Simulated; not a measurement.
```yaml
crystal:
  periodic: [false, false, false]
  atoms:
    - {symbol: C, position_ang: [0.555767, 1.335808, -2.406866]}
    - {symbol: C, position_ang: [-0.560054, -0.508461, -0.500038]}
    - {symbol: C, position_ang: [-2.295665, 0.847255, 1.354897]}
    - {symbol: In, position_ang: [2.426421, -2.491883, 1.533083]}
    - {symbol: H, position_ang: [-0.944753, 2.365588, -3.404541]}
    - {symbol: H, position_ang: [1.749021, 2.755397, -1.489529]}
    - {symbol: H, position_ang: [1.704156, 0.395226, -3.845801]}
    - {symbol: H, position_ang: [-1.654407, -1.941298, -1.512408]}
    - {symbol: H, position_ang: [-1.268618, 2.243911, 2.484610]}
    - {symbol: H, position_ang: [-3.229830, -0.450024, 2.666056]}
    - {symbol: H, position_ang: [-3.791871, 1.875276, 0.349096]}
    - {symbol: H, position_ang: [2.697493, -5.753237, 1.598811]}
    - {symbol: H, position_ang: [4.612320, -0.673557, 3.172649]}
basis:
  gaussian: {orbitals: def2-SVP}
hamiltonian: {xc: {name: wB97M-V}}
```

```sh
$ dft run in.yaml --threads 2 --pin off --events-out ev --progress --plain --max-ram 32768MiB --backend cpu
```

Shortened log:

```
Functional definition: wB97M-V
1325 factors; their error is unknown
357 factors; integrals over basis functions are off by at most 1.9e-5 eV
mean field evaluation 1: about -8375.2236 eV, gradient 2.4e1 eV
mean field evaluation 2: about -8342.3751 eV, gradient 1.1e2 eV
mean field evaluation 4: about -8379.0553 eV, gradient 8.1e0 eV
mean field evaluation 8: about -8379.4266 eV, gradient 3.1e-1 eV
mean field evaluation 16: about -8379.4996 eV, gradient 1.2e-2 eV
mean field evaluation 32: about -8379.4996 eV, gradient 8.2e-5 eV
mean field -8379.49960744 eV, -307.9409307445 hartree, gradient 5.1e-5 eV, S^2 0.000000; 2 other end points of the search recorded, 0 dependent functions left out
reference -8379.49969460 eV, -307.9409339477 hartree; 24, 24 occupied and 89, 89 virtual orbitals, 1325 factors
Total energy: -8379.49969460 eV, -307.9409339477 hartree
```

Task: Something in this input is off. What?

Result: The coordinates are in bohr but typed as ångström. Self-consistency was reached. The result belongs to that input, not to the molecule as meant.
